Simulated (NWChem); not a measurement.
```
               SMILES   formula       geometry optimised at
-  ------------------  --------  --------------------------
A           CC[SiH2]N   C2H9NSi               PBE0/def2-SVP
B  [OH][Bi]([OH])[Cl]  BiH2O2Cl               PBE0/def2-SVP
C           C#CB(F)OC   C3H4BFO         PBE-D3(BJ)/def2-SVP
D          [SeH]B(O)F   BH2SeOF  B3LYP/6-31G* (spherical d)
```

**Question.** Rank by vertical ionisation energy (ΔSCF), lowest first, as NWChem gives it at LRC-wPBEh/def2-SVP; def2 core potentials past Kr. Flexible species stand in one conformer each, which need not be the lowest.

**Answer.** A (9.38 eV), D (9.70 eV), B (10.51 eV), C (10.86 eV)
